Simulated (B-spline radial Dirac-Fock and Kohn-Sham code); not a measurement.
# Muonic X-ray lines of ²³¹Pa

Nucleus: ²³¹Pa, Gaussian distribution, rms radius 5.6995 fm (empirical formula).

The run's input, task.json:

```json
{"items": [{
  "Z": 91,
  "q": 0,
  "cfg": [[1, 0, 2], [2, 0, 2], [2, 1, 6], [3, 0, 2], [3, 1, 6], [3, 2, 10], [4, 0, 2], [4, 1, 6], [4, 2, 10], [4, 3, 14], [5, 0, 2], [5, 1, 6], [5, 2, 10], [5, 3, 2], [6, 0, 2], [6, 1, 6], [6, 2, 1], [7, 0, 2]],
  "A": 231,
  "rrms": 5.6995,
  "do": "muonic",
  "nuclei": [[231, 231.035883, 5.6995, "empirical formula", "gauss"]]
}]}
```

Command: `python xray2_run.py task.json out`

Model: the Dirac equation of a negative muon with reduced mass in the field of a spherical finite nucleus, with the Uehling potential to all orders; nuclear polarisation, deformation, hyperfine structure, self-energy, higher-order vacuum polarisation, relativistic recoil and electron screening are left out. Program: an atomic code on a B-spline grid. For strongly deformed nuclei the low levels mix with nuclear rotations, which this model lacks.

| transition | energy (keV) | point nucleus, no QED (keV) |
| --- | --- | --- |
| 2p3/2 → 1s1/2 | 6806 | 20660 |
| 2p1/2 → 1s1/2 | 6563 | 19760 |
| 3p3/2 → 1s1/2 | 9852 | 23960 |
| 3d5/2 → 2p3/2 | 2968 | 3371 |
| 3d3/2 → 2p1/2 | 3147 | 4198 |
| 4f7/2 → 3d5/2 | 1156 | 1154 |
| 4f5/2 → 3d3/2 | 1205 | 1209 |
| 5g9/2 → 4f7/2 | 532.7 | 529.9 |
| 6h11/2 → 5g9/2 | 287.9 | 286.7 |

The 2p fine-structure splitting is 242.6 keV, and 2s lies 1477 keV above 2p1/2.

Values without a named source are computed, but for edge energies of neutral atoms, which are taken from tables.
